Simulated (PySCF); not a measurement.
## Db¹⁰⁰⁺: ionisation energy

Db¹⁰⁰⁺ [He] 2s2 2p1 (2P) → Db¹⁰¹⁺ [He] 2s2 (1S), as a difference of total energies. Computed with PySCF 2.14 in an even-tempered Gaussian basis (17 s from 99 bohr⁻², ratio 2.2; 13 p from 130 bohr⁻², ratio 2.2; 5 d from 470 bohr⁻², ratio 2.4; 5 f from 700 bohr⁻², ratio 2.4; 4 g from 1100 bohr⁻², ratio 2.4), with scalar relativity by spin-free X2C-1e. Correlated levels: nothing frozen; virtual orbitals above 40 to 60 times the deepest correlated orbital energy dropped. The calculations carry no spin-orbit coupling.

```json
{"method": "UHF", "ionisation energy (eV)": "38650.9"}
{"method": "LDA", "ionisation energy (eV)": "38633.0"}
{"method": "PBE", "ionisation energy (eV)": "38654.7"}
{"method": "PBE0", "ionisation energy (eV)": "38654.0"}
{"method": "r2SCAN", "ionisation energy (eV)": "38660.8"}
{"method": "r2SCANh", "ionisation energy (eV)": "38659.9"}
{"method": "M06-2X", "ionisation energy (eV)": "38645.5"}
{"method": "MP2 (all electrons)", "ionisation energy (eV)": "38651.5"}
{"method": "SCS-MP2 (all electrons)", "ionisation energy (eV)": "38651.4"}
```

A first-order spin-orbit estimate (lowest level to lowest level, LS coupling) adds 4438.9 eV.

For this ion Breit and QED terms and the two-electron picture change, all absent here, outweigh the differences among the correlated methods.

First order in ζ underestimates the shift of j = l − 1/2 levels at high Z.

For comparison: 44500 ± 500 eV (theoretical estimate listed by NIST; NIST Atomic Spectra Database, ionization energies).
